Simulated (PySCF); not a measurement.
ClH6NOSi2, SMILES N[SiH2]O[SiH2]Cl. Heavy atoms are numbered as in [SiH2:1]([Cl:2])[O:3][SiH2:4][NH2:5]. Hydrogens are named by the atom that carries them.

Geometry: B3LYP-D3(BJ)/def2-SVP. This is a generated structure with no PubChem entry under its InChIKey; it may be hypothetical. Other conformers were not sampled.

The numbers are results of r2SCAN/def2-TZVP in PySCF, not measurements.

ESP charges are fitted to the potential on shells at 1.4 to 2.0 van der Waals radii. Atomic charges (e), one atom of each kind:

```tsv
atom	ESP fit	Mulliken	Löwdin	meta-Löwdin	IAO
Si1 (SiH2)	0.22	0.52	-0.11	0.93	1.05
Cl2	-0.15	-0.28	(withheld)	-0.33	-0.35
O3	-0.32	-0.43	-0.03	-0.84	-0.89
Si4 (SiH2)	0.68	0.51	(withheld)	0.96	1.11
N5 (NH2)	-1.01	-0.65	(withheld)	-0.74	-0.87
H on Si1	0.00	-0.03	-0.05	-0.11	-0.14
H on Si4	-0.10	-0.05	(withheld)	-0.12	-0.16
H on N5	0.40	0.25	0.16	0.25	0.28
```

**Question.** Complete the blanks. (The exact figures need the calculation; the answer reports its results.)

**Answer.** 
- Cl2, Löwdin: 0.17
- Si4 (SiH2), Löwdin: 0.10
- N5 (NH2), Löwdin: -0.27
- H on Si4, Löwdin: -0.04

Computed Mayer and Wiberg (Löwdin basis) orders of the bonds:
```tsv
bond	Mayer	Wiberg
Si1–Cl2	1.09	1.77
Si1–O3	1.22	1.65
O3–Si4	1.04	1.47
Si4–N5	1.19	1.58
```
